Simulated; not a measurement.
Results at the PBE0-D4/def2-TZVP geometry: LUMO energy (B3LYP/def2-TZVPP) -1.54 eV; LUMO energy (ωB97M-V/def2-TZVPP) 0.40 eV; HOMO–LUMO gap (ωB97M-V/def2-TZVPP) 9.32 eV.

Each molecule was computed in one conformer, which needn't be the lowest.

(1) Which molecule gave them?
A. `C[S][Cd][Cl]`
B. `C[S][Cd][SH]`
C. `C[N](C)[Cd][SH]`
D. `[CH3][Cd][CH3]`

## Answers

(1) B. The others give `C[S][Cd][Cl]`: -1.92, 0.11, 9.25; `[CH3][Cd][CH3]`: -0.30, 1.27, 10.25; `C[N](C)[Cd][SH]`: -1.25, 0.69, 8.74.

B3LYP here is the variant with VWN-RPA as its local correlation; programs differ in this.

Wall times of runs on species here: PBE0-D4/def2-TZVP vibrational analysis (3 runs), 48 s to 3.4 min each. They ran on 2 to 4 threads of AMD EPYC 7B13 (where recorded). Some shared hosts; development build.
